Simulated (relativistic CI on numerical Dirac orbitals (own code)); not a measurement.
# Level scheme of Cn XLIX

Method of calculation: Dirac-Coulomb-Breit CI, separate exchange-only KLI orbitals for each configuration, model QED (radiative potential, 1s self-energy scaled to tabulated hydrogen-like ionisation energies up to Z = 110 and extrapolated), unscaled Slater integrals (own radial code, finite nucleus).

Configuration list (outside the closed core [Kr] 4d10): 4f¹⁴5s²5p², 4f¹⁴5s²5p5d, 4f¹⁴5s5p³, 4f¹⁴5s²5d², 4f¹⁴5p⁴, 4f¹⁴5s²5p5f, 4f¹⁴5s5p²5d, 4f¹⁴5s²5p5g, 4f¹⁴5s²5f², 4f¹⁴5s5p²5f, 4f¹⁴5p²5d², 4f¹²5s²5p⁴, 4f¹⁴5s²5d5f, 4f¹⁴5s5p²5g, 4f¹⁴5s²5p6s, 4f¹⁴5s5p5d², 4f¹³5s²5p³, 4f¹⁴5p³5d, 4f¹⁴5s²5g², 4f¹⁴5s²5d6s, 4f¹³5s5p⁴, 4f¹⁴5p²5f², 4f¹⁴5s²5d5g, 4f¹⁴5s²5p6p, 4f¹⁴5s5p5d5f, 4f¹⁴5p³5f, 4f¹⁴5s²5f6s, 4f¹⁴5s5p5d6s, 4f¹⁴5p³6s, 4f¹⁴5p²5g², 4f¹³5s²5p5d², 4f¹³5s5p³5d, 4f¹⁴5s²5p6d, 4f¹⁴5s5p²6s, 4f¹⁴5s²5f5g, 4f¹³5s²5p²5d. Levels of other configurations are missing.

| No. | Configuration | Term | J | E (eV) | % | Lifetime (s) | jj configuration (%) |
| --- | --- | --- | --- | --- | --- | --- | --- |
| 41 | 4f¹³5p³(2P°) | ³F | 2 | 779.796 | 46 | 2.83e-10 | 4f5/2^5 4f7/2^8 5p3/2 (99) |
| 42 | 4f¹³5p³(2P°) | ³F | 3 | 781.374 | 33 | 4.19e-10 | 4f5/2^5 4f7/2^8 5p3/2 (100) |
| 43 | 4f¹⁴5p⁴ | ¹S | 0 | 781.828 | 60 | 2.22e-13 | 5p3/2^2 (91) |
| 44 | 5s5p²(3P)<4P>5d | ⁵D | 0 | 807.031 | 82 | 3.11e-12 | 5s 5p1/2 5p3/2 5d3/2 (97) |
| 45 | 5s5p²(3P)<4P>5d | ⁵D | 1 | 807.603 | 50 | 4.95e-12 | 5s 5p1/2 5p3/2 5d3/2 (99) |
| 46 | 5s5p²(3P)<4P>5d | ⁵F | 2 | 807.801 | 44 | 1.05e-12 | 5s 5p1/2 5p3/2 5d3/2 (97) |
| 47 | 5s5p²(1S)<2S>5f | ³F° | 2 | 810.771 | 45 | 5.45e-13 | 5s 5p1/2^2 5f5/2 (99) |
| 48 | 5s5p²(3P)<4P>5d | ⁵F | 3 | 810.772 | 42 | 2.96e-12 | 5s 5p1/2 5p3/2 5d3/2 (98) |
| 49 | 5s5p²(1S)<2S>5f | ³F° | 3 | 811.546 | 30 | 6.63e-13 | 5s 5p1/2^2 5f5/2 (97) |
| 50 | 5s5p²(1D)<2D>5d | ³G | 4 | 818.608 | 32 | 1.09e-11 | 5s 5p1/2 5p3/2 5d3/2 (96) |
| 51 | 5s5p²(1S)<2S>5f | ³F° | 4 | 824.575 | 39 | 9.91e-13 | 5s 5p1/2^2 5f7/2 (98) |
| 52 | 5s5p²(3P)<2P>5d | ³F | 2 | 824.862 | 63 | 2.20e-13 | 5s 5p1/2 5p3/2 5d3/2 (96) |
| 53 | 4f¹⁴5s²5p6s | ³P° | 0 | 825.654 | 100 | 1.06e-13 | 5p1/2 6s (100) |
| 54 | 5s5p²(3P)<4P>5d | ³D | 3 | 826.513 | 29 | 1.44e-13 | 5s 5p1/2 5p3/2 5d3/2 (97) |
| 55 | 4f¹⁴5s²5p6s | ³P° | 1 | 826.593 | 67 | 8.94e-14 | 5p1/2 6s (100) |
| 56 | 5s5p²(1D)<2D>5d | ³P | 1 | 827.455 | 20 | 1.49e-13 | 5s 5p1/2 5p3/2 5d3/2 (98) |
| 57 | 5s5p²(1D)<2D>5d | ³D | 2 | 828.304 | 31 | 1.26e-13 | 5s 5p1/2 5p3/2 5d3/2 (96) |
| 58 | 5s5p²(3P)<4P>5f | ³G° | 3 | 828.676 | 25 | 9.02e-13 | 5s 5p1/2^2 5f7/2 (97) |
| 59 | 5s5p²(3P)<2P>5d | ³D | 1 | 829.859 | 39 | 1.60e-13 | 5s 5p1/2 5p3/2 5d3/2 (98) |
| 60 | 5s5p²(1D)<2D>5d | ³G | 3 | 830.168 | 35 | 1.59e-13 | 5s 5p1/2 5p3/2 5d3/2 (97) |
| 61 | 5s5p²(1D)<2D>5d | ³D | 1 | 840.003 | 41 | 8.09e-14 | 5s 5p1/2 5p3/2 5d3/2 (96) |
| 62 | 5s5p²(3P)<2P>5d | ³F | 2 | 842.779 | 32 | 7.49e-14 | 5s 5p1/2 5p3/2 5d3/2 (94) |
| 63 | 5s5p²(1D)<2D>5d | ³P | 0 | 843.130 | 75 | 8.80e-14 | 5s 5p1/2 5p3/2 5d3/2 (91) |
| 64 | 5s5p²(3P)<4P>5d | ⁵D | 4 | 850.630 | 46 | 2.30e-11 | 5s 5p1/2 5p3/2 5d5/2 (99) |
| 65 | 5s5p²(1D)<2D>5d | ³G | 5 | 860.355 | 63 | 3.12e-11 | 5s 5p1/2 5p3/2 5d5/2 (99) |
| 66 | 5s5p²(3P)<4P>5d | ³P | 2 | 860.616 | 34 | 7.08e-13 | 5s 5p1/2 5p3/2 5d5/2 (98) |
| 67 | 5s5p²(3P)<4P>5d | ³F | 3 | 866.103 | 43 | 7.08e-13 | 5s 5p1/2 5p3/2 5d5/2 (97) |
| 68 | 5s5p²(1D)<2D>5d | ³D | 3 | 870.102 | 59 | 4.98e-13 | 5s 5p1/2 5p3/2 5d5/2 (98) |
| 69 | 5s5p²(3P)<4P>5d | ³P | 1 | 870.251 | 35 | 7.66e-13 | 5s 5p1/2 5p3/2 5d5/2 (95) |
| 70 | 5s5p²(1D)<2D>5d | ¹G | 4 | 871.461 | 43 | 6.48e-13 | 5s 5p1/2 5p3/2 5d5/2 (96) |
| 71 | 5s5p²(1D)<2D>5d | ¹D | 2 | 872.425 | 34 | 5.64e-13 | 5s 5p1/2 5p3/2 5d5/2 (95) |
| 72 | 5s5p²(3P)<2P>5d | ³D | 3 | 875.554 | 44 | 1.91e-13 | 5s 5p1/2 5p3/2 5d5/2 (98) |
| 73 | 5s5p²(3P)<4P>5d | ³D | 1 | 878.119 | 38 | 3.61e-13 | 5s 5p1/2 5p3/2 5d5/2 (96) |
| 74 | 5s5p²(1D)<2D>5d | ³F | 4 | 878.251 | 63 | 2.67e-13 | 5s 5p1/2 5p3/2 5d5/2 (96) |
| 75 | 4f¹⁴5s²5p6p | ³D | 1 | 883.365 | 55 | 1.94e-13 | 5p1/2 6p1/2 (75) |
| 76 | 5s5p²(3P)<4P>5d | ³P | 0 | 884.233 | 50 | 4.75e-13 | 5s 5p1/2 5p3/2 5d5/2 (91) |
| 77 | 5s5p²(1D)<2D>5d | ³S | 1 | 884.648 | 22 | 2.95e-13 | 5s 5p1/2 5p3/2 5d5/2 (75) |
| 78 | 5s5p²(3P)<2P>5d | ³D | 2 | 885.555 | 44 | 2.10e-13 | 5s 5p1/2 5p3/2 5d5/2 (97) |
| 79 | 5s5p²(1D)<2D>5d | ¹F | 3 | 886.526 | 46 | 1.94e-13 | 5s 5p1/2 5p3/2 5d5/2 (96) |
| 80 | 5s5p²(3P)<2P>5d | ³P | 2 | 888.490 | 43 | 1.69e-13 | 5s 5p1/2 5p3/2 5d5/2 (95) |
| 81 | 4f¹⁴5s²5p6p | ³P | 0 | 889.667 | 61 | 6.99e-13 | 5p1/2 6p1/2 (90) |
| 82 | 4f¹⁴5s²5d² | ³F | 2 | 893.507 | 66 | 6.50e-14 | 5d3/2^2 (93) |
| 83 | 4f¹⁴5s²5d² | ³P | 0 | 901.940 | 58 | 5.35e-14 | 5d3/2^2 (88) |
| 84 | 4f¹³5p²(1S)<2F°>5d | ³P° | 2 | 909.029 | 26 | 1.75e-11 | 4f7/2^7 5p1/2^2 5d3/2 (100) |
| 85 | 4f¹³5p²(1S)<2F°>5d | ³H° | 5 | 910.961 | 26 | 1.48e-11 | 4f7/2^7 5p1/2^2 5d3/2 (99) |
| 86 | 4f¹⁴5s²5p5g | ³H° | 4 | 912.279 | 71 | 1.25e-12 | 5p1/2 5g7/2 (98) |
| 87 | 4f¹³5p²(1S)<2F°>5d | ³F° | 3 | 913.260 | 23 | 1.58e-11 | 4f7/2^7 5p1/2^2 5d3/2 (100) |
| 88 | 4f¹³5p²(1S)<2F°>5d | ³G° | 4 | 914.369 | 23 | 1.05e-11 | 4f7/2^7 5p1/2^2 5d3/2 (96) |
| 89 | 4f¹⁴5s²5p5g | ³G° | 3 | 916.186 | 43 | 1.11e-12 | 5p1/2 5g7/2 (99) |
| 90 | 4f¹⁴5s²5p5g | ³F° | 4 | 917.101 | 54 | 1.25e-12 | 5p1/2 5g9/2 (96) |
| 91 | 4f¹⁴5s²5p5g | ³H° | 5 | 917.122 | 40 | 1.47e-12 | 5p1/2 5g9/2 (98) |
| 92 | 5s5p³(2P°) | ³P° | 2 | 923.509 | 50 | 2.47e-13 | 5s 5p3/2^3 (99) |
| 93 | 4f¹⁴5s²5d² | ³F | 3 | 936.141 | 93 | 1.19e-13 | 5d3/2 5d5/2 (93) |
| 94 | 5s5p³(2P°) | ¹P° | 1 | 936.778 | 35 | 1.09e-13 | 5s 5p3/2^3 (99) |
| 95 | 4f¹⁴5s²5d² | ¹G | 4 | 938.621 | 68 | 1.32e-13 | 5d3/2 5d5/2 (87) |
| 96 | 5s5p²(3P)<4P>6s | ⁵P | 1 | 938.923 | 40 | 1.13e-13 | 5s 5p1/2^2 6s (97) |
| 97 | 4f¹⁴5s²5d² | ³P | 2 | 939.762 | 46 | 1.15e-13 | 5d3/2 5d5/2 (94) |
| 98 | 5p³(2P°)5d | ³D° | 2 | 939.977 | 31 | 4.64e-13 | 5p3/2 5d3/2 (94) |
| 99 | 4f¹⁴5s²5d² | ³P | 1 | 941.795 | 94 | 1.13e-13 | 5d3/2 5d5/2 (94) |
| 100 | 5p³(2P°)5d | ³P° | 0 | 942.652 | 61 | 4.08e-13 | 5p3/2 5d3/2 (95) |
| 101 | 5p³(2P°)5d | ³D° | 1 | 945.471 | 33 | 3.28e-13 | 5p3/2 5d3/2 (96) |
| 102 | 5s5p²(3P)<4P>6s | ³P | 0 | 945.981 | 68 | 1.06e-13 | 5s 5p1/2^2 6s (100) |
| 103 | 5p³(2P°)5d | ³F° | 3 | 946.260 | 27 | 2.59e-13 | 5p3/2 5d3/2 (95) |
| 104 | 4f¹³5p²(1S)<2F°>5d | ³H° | 4 | 948.590 | 42 | 1.52e-11 | 4f5/2^5 4f7/2^8 5p1/2^2 5d3/2 (99) |
| 105 | 4f¹³5p²(1S)<2F°>5d | ³D° | 1 | 950.090 | 33 | 4.50e-13 | 4f5/2^5 4f7/2^8 5p1/2^2 5d3/2 (94) |
| 106 | 4f¹³5p²(1S)<2F°>5d | ³F° | 2 | 950.214 | 37 | 1.48e-11 | 4f5/2^5 4f7/2^8 5p1/2^2 5d3/2 (100) |
| 107 | 4f¹³5p²(1S)<2F°>5d | ³G° | 3 | 952.773 | 39 | 1.22e-11 | 4f5/2^5 4f7/2^8 5p1/2^2 5d3/2 (99) |
| 108 | 4f¹³5p²(1S)<2F°>5d | ³H° | 6 | 962.969 | 40 | 1.10e-12 | 4f7/2^7 5p1/2^2 5d5/2 (100) |
| 109 | 4f¹³5p²(3P)<2G°>5d | ³F° | 2 | 963.818 | 23 | 1.11e-12 | 4f7/2^7 5p1/2^2 5d5/2 (99) |
| 110 | 4f¹³5p²(1S)<2F°>5d | ³F° | 4 | 966.656 | 31 | 1.09e-12 | 4f7/2^7 5p1/2^2 5d5/2 (99) |

Energies count from the lowest computed level; ° marks odd parity; lifetimes are radiative, by E1, M1, E2, M2 decay to levels of this space only. Percentages are summed over parent terms; the parents shown are those of the largest component, closed shells are left out there, and <> holds an intermediate term. Filled j subshells are mostly left out of the jj labels.

The mean weight of the leading LS term, summed over parents, in these 70 levels is 46 %, and that of the leading jj configuration (from the same eigenvectors) 96 %, so jj coupling describes them better and the LS labels are nominal.

At this charge energies of transitions that change n are usually good to better than 1 %, and those within a shell (Δn = 0) to a few per cent.

LS names give the leading component of a level, which can be under half, so a name can repeat, a term be missing and a line seem to break the LS rules.

Run time: the run behind this took 4.4 s on one thread (processor not recorded).
